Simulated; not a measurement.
The input (input.yaml):

```yaml
crystal:
  periodic: [false, false, false]
  atoms:
    - { symbol: Ga, position_ang: [0.070679, 0.076726, 0.108356] }
    - { symbol: H, position_ang: [0.81431, 1.089428, 1.40061] }
    - { symbol: C, position_ang: [0.316288, 0.960709, -1.636746] }
    - { symbol: C, position_ang: [-1.262793, -1.144201, 0.895325] }
    - { symbol: H, position_ang: [1.559763, 0.35329, 1.266385] }
    - { symbol: F, position_ang: [1.974947, -0.613717, 0.73583] }
    - { symbol: H, position_ang: [-0.232605, 1.913646, -1.668091] }
    - { symbol: H, position_ang: [1.380713, 1.176053, -1.800229] }
    - { symbol: H, position_ang: [-0.048093, 0.332408, -2.46122] }
    - { symbol: H, position_ang: [-2.133789, -0.583311, 1.265387] }
    - { symbol: H, position_ang: [-0.820741, -1.688062, 1.740432] }
    - { symbol: H, position_ang: [-1.61868, -1.87297, 0.153959] }
basis:
  gaussian: { orbitals: def2-mTZVP }
hamiltonian:
  xc: pbe
md:
  timestep: 0.5
  n_steps: 200
  ensemble: nve
  temperature: 100.0
  initial_velocities: maxwell_boltzmann
  seed: 11981
```

Launched with:

```bash
$ dft run input.yaml --threads 2 --pin off --max-ram 3072MiB --backend cpu --events-out ev --progress --plain --runs-dir out
```

Hardware: 2 threads of Arm Neoverse V1, with other jobs on the host.

Problem. Roughly how long does this run take, and how much memory?

Solution. 7.9 min, with a peak of 0.16 GiB, for 201 ionic steps.
